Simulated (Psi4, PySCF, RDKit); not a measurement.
Internal rotation in C11H8OS, SMILES s1c(ccc1)-c1cc(ccc1)C=O. Scanned: dihedral O1–C2–C3–C4; all other coordinates were relaxed at GFN2-xTB. Points at φ and −φ are mirror images. Heavy atoms are numbered in the order of the SMILES O=Cc1cccc(-c2cccs2)c1, hydrogens after them in the order of the atoms that carry them; the mirror image has the same energies with the sign of each dihedral reversed.

Levels: MMFF94 // GFN2-xTB (RDKit); RHF/6-31G* = PySCF with restricted Hartree-Fock/6-31G*, spherical d, density fitting // GFN2-xTB; PBE-D3(BJ)/def2-SVP // GFN2-xTB (Psi4).

Energies in kJ/mol, each method relative to its own lowest point.

```tsv
φ / °	MMFF94	RHF/6-31G*	PBE-D3(BJ)/def2-SVP
-160	3.2	3.4	4.1
-140	12.3	13.1	15.3
-120	24.9	26.2	30.6
-100	35.6	36.4	42.9
-80	34.7	35.2	42.8
-60	25.0	25.6	31.6
-40	13.0	13.1	16.9
-20	4.5	3.7	5.4
0	2.0	0.7	1.2
20	4.5	3.7	5.4
40	13.0	13.1	16.9
60	25.0	25.6	31.6
80	34.7	35.2	42.8
100	35.6	36.4	42.9
120	24.9	26.2	30.6
140	12.3	13.1	15.3
160	3.2	3.4	4.1
180	0.0	0.0	0.0
```
